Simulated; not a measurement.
Reactions of CH6AlBSe, SMILES `B[Se][AlH][CH3]`.

Program: an electronic-structure code. Geometries: PBE0-D4/def2-TZVP. ΔE: electronic, gas phase. CCSD(T)/CBS is the MP2 limit (def2-TZVPP, def2-QZVPP) plus CCSD(T) − MP2 in def2-TZVPP, frozen cores. This one scheme is used for every species. Functionals use def2-TZVPP. def2 core potentials past Kr. For Ga, Ge, Se, Te outer-core shells are correlated without core-valence functions, which leaves a few kJ/mol of doubt a bond. Scalar relativity is left out up to krypton. One conformer a species, not always the lowest. Close contacts that the SMILES don't draw, and that count in the energies: H···Al 1.94 Å in `B[Se][AlH][CH3]`; S···Al 2.50 Å in `[CH3][AlH][CH2]S`; Ga···Cl 2.78 Å in `Cl[SiH2][CH2][GaH2]`.

```
                                                                               reaction  PBE-D4 (kJ/mol)  B2PLYP (kJ/mol)  CCSD(T)/CBS(def2) (kJ/mol)
                               `B[Se][AlH][CH3]` + `NBO` → `[CH3][AlH][O]BN` + `B[SeH]`               -5              -31                         -15
                          `B[Se][AlH][CH3]` + `O=CCS` → `B[Se]C=O` + `[CH3][AlH][CH2]S`               88               92                         104
                  `B[Se][AlH][CH3]` + `[SiH3][TeH]` → `[CH3][AlH][Te][SiH3]` + `B[SeH]`               -2               -9                          -5
          `B[Se][AlH][CH3]` + `F[SiH2]O[SiH3]` → `[CH3][AlH][O][SiH3]` + `B[Se][SiH2]F`               31               25                          35
  `B[Se][AlH][CH3]` + `Cl[SiH2][CH2][GaH2]` → `[CH3][AlH][CH2][GaH2]` + `B[Se][SiH2]Cl`               79               67                          78
                          `B[Se][AlH][CH3]` + `C#CC=C` → `B[Se]C=C` + `C#[C][AlH][CH3]`               99               81                          89
                    `B[Se][AlH][CH3]` + `[SH][GeH3]` → `B[SeH]` + `[CH3][AlH][S][GeH3]`                2               -7                          -1
`B[Se][AlH][CH3]` + `C=C(Cl)[SiH2][SiH3]` → `B[Se][SiH2][SiH3]` + `C=[C](Cl)[AlH][CH3]`               59               50                          57
                  `B[Se][AlH][CH3]` + `C#C[SiH2]O` → `C#C[SiH](O)[AlH][CH3]` + `B[SeH]`              124              130                         139
```

Largest T1 diagnostic: 0.016, for `B[Se]C=O`.

Wall-clock times of runs on species here (5 to 13 atoms): PBE-D4/def2-TZVPP single point (25 runs), 0.9 to 4.4 s each on 2 to 4 threads; CCSD(T)/def2-QZVPP single point (3 runs), 6.5 s to 3.2 min each on 2 threads, plus one NVIDIA H100 GPU for 2 of the runs; PBE0-D4/def2-TZVP relaxation (25 runs), 6.5 s to 3.1 min each on 2 to 4 threads, plus one NVIDIA H100 GPU for one of the runs; PBE0-D4/def2-TZVP vibrational analysis (16 runs), 31 s to 3.6 min each on 2 to 4 threads, plus one NVIDIA H100 GPU for one of the runs. They ran on various AMD EPYC, Arm Neoverse and Intel Xeon processors (where recorded). Some hosts and some GPUs were shared, so the times are rough. The program was a development build.
